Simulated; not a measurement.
Ga I, configuration [Ar] 3d10 4s2 4p1. Calculated with a radial shooting solver on a logarithmic mesh with Libxc functionals: scalar-relativistic Kohn-Sham, r2SCAN, spin-polarised, spherical densities, finite nucleus; open shells are filled with parallel spins first; meta-GGA in the generalised Kohn-Sham scheme; Fermi nuclear charge, rms radius 3.9973 fm.

Normalised radial functions P(r) = r R(r), r in bohr:

r	3d up	4s up	4p up
0.005717	0.0001	0.0525	0.0020
0.007625	0.0002	0.0653	0.0034
0.01009	0.0004	0.0788	0.0056
0.01335	0.0008	0.0923	0.0092
0.01766	0.0018	0.1035	0.0149
0.02337	0.0038	0.1086	0.0237
0.03117	0.0083	0.1021	0.0370
0.04124	0.0173	0.0780	0.0549
0.05456	0.0352	0.0315	0.0774
0.07219	0.0692	-0.0371	0.1016
0.09552	0.1300	-0.1155	0.1204
0.1274	0.2343	-0.1765	0.1213
0.1686	0.3875	-0.1757	0.0892
0.223	0.5896	-0.0842	0.0164
0.2951	0.8142	0.0850	-0.0859
0.3936	1.0107	0.2563	-0.1810
0.5208	1.0982	0.3001	-0.2075
0.6891	1.0390	0.1522	-0.1323
0.9118	0.8568	-0.1423	0.0330
1.206	0.6163	-0.4556	0.2396
1.609	0.3788	-0.6666	0.4354
2.129	0.2019	-0.6916	0.5532
2.817	0.0900	-0.5556	0.5658
3.727	0.0314	-0.3445	0.4756
4.931	0.0080	-0.1581	0.3212
6.577	0.0012	-0.0466	0.1660
8.703	0.0001	-0.0085	0.0647
11.51	0.0000	-0.0008	0.0175

3d up: eigenvalue -19.637 eV, 0 radial nodes, <r> = 0.810 bohr, 90 % of the charge inside 1.39 bohr. 4s up: eigenvalue -9.616 eV, 3 radial nodes at r = 0.0627, 0.259, 0.805 bohr, <r> = 2.38 bohr, 90 % of the charge inside 3.65 bohr. 4p up: eigenvalue -2.960 eV, 2 radial nodes at r = 0.234, 0.869 bohr, <r> = 3.30 bohr, 90 % of the charge inside 5.22 bohr.

The calculation behind this took 0.16 s of wall time on one thread (processor not recorded).
